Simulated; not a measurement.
These are the eigenvalues of the occupied orbitals of an atom or ion with whole-number occupations (hartree). Calculated with a radial shooting solver on a logarithmic mesh with Libxc functionals: scalar-relativistic Kohn-Sham, LB94 model potential, spin-polarised, spherical densities, finite nucleus; Fermi nuclear charge, rms radius of each element as measured or else 0.836 A^(1/3) + 0.57 fm.

| orbital | eigenvalue |
|---|---|
| 1s down | -4005.848 |
| 1s up | -4005.821 |
| 2s up | -870.1988 |
| 2s down | -870.1456 |
| 2p up | -759.9685 |
| 2p down | -759.9423 |
| 3s up | -325.4374 |
| 3s down | -324.4429 |
| 3p up | -293.9469 |
| 3p down | -292.9738 |
| 3d up | -267.6515 |
| 3d down | -266.6824 |

Which element is it, and in what charge state? The configuration may be excited. Open shells, if any, are filled with parallel spins first.

Answer. Z = 88, radium, charge +64: Ra64+ in [Ar] 3d6. The list shows which subshells hold electrons but not how many an open one holds; the 1s level, -4005.8 hartree, gives Z - s = 89.5 by -(Z - s)^2/2, which with screening and relativity narrows Z to a few neighbours, and the depths of the outer levels then fix element, charge and occupations together.

The run behind this needed 0.23 s on one thread (processor not recorded).
